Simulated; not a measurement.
Reactions of C$_{2}$H$_{8}$BClSi (`BCC[SiH2]Cl`).

Gas-phase electronic energies from the program, PBE0-D4/def2-TZVP geometries. CBS: MP2 limit from def2 TZ/QZ plus the TZ coupled-cluster correction, frozen cores. This one scheme is used for every species, atoms too. Functionals use def2-TZVPP. No spin–orbit coupling; open shells (•) take unrestricted orbitals. Spin–orbit coupling would lower the free atoms: a little for B, C, Cl, Si. Each species was taken in one conformer, which may not be the lowest.

```tsv
reaction	ωB97M-V (kcal/mol)	ωB97X-V (kcal/mol)
`BCC[SiH2]Cl` + CH₃NH₂ → `CNC[SiH2]Cl` + `BC`	6.3	6.0
`BCC[SiH2]Cl` + H₂O → `BCCO` + `[SiH3]Cl`	19.5	18.1
`BCC[SiH2]Cl` → `BCCCl` + `[SiH2]`	91.0	93.6
`BCC[SiH2]Cl` + HCl → `ClC[SiH2]Cl` + `BC`	4.4	4.3
`BCC[SiH2]Cl` + NH₃ → `BCCN` + `[SiH3]Cl`	18.1	16.9
`BCC[SiH2]Cl` + `OC(F)F` → `BCOC(F)F` + `C[SiH2]Cl`	9.7	9.0
`BCC[SiH2]Cl` + H₂ → `BCC[SiH3]` + HCl	20.5	20.2
`BCC[SiH2]Cl` → `CC([SiH3])BCl`	-4.2	-3.9
`BCC[SiH2]Cl` → B• + 2 C• + Cl• + 8 H• + Si•	1112.6	1112.3
`BCC[SiH2]Cl` + CH₄ → `BCC[SiH2]C` + HCl	26.6	26.6
```

Problem. Give the CCSD(T)/CBS values in the same order. (Estimate.)

Solution. The calculation gave: 7.0, 21.0, 91.8, 4.8, 18.5, 10.6, 19.9, -4.3, 1105.9, 26.4 kcal/mol.

Largest T1 diagnostic: 0.014, for `[SiH2]`.

Wall times of runs on species here (2 to 16 atoms): PBE0-D4/def2-TZVPP single point (21 runs), 0.05 to 7.5 s each; PBE0-D4/def2-TZVP vibrational analysis (17 runs), 0.15 s to 8.7 min each. They ran on 2 to 4 threads of various AMD EPYC, Arm Neoverse and Intel Xeon processors (where recorded). Some hosts were shared with other jobs. The program was a development build.
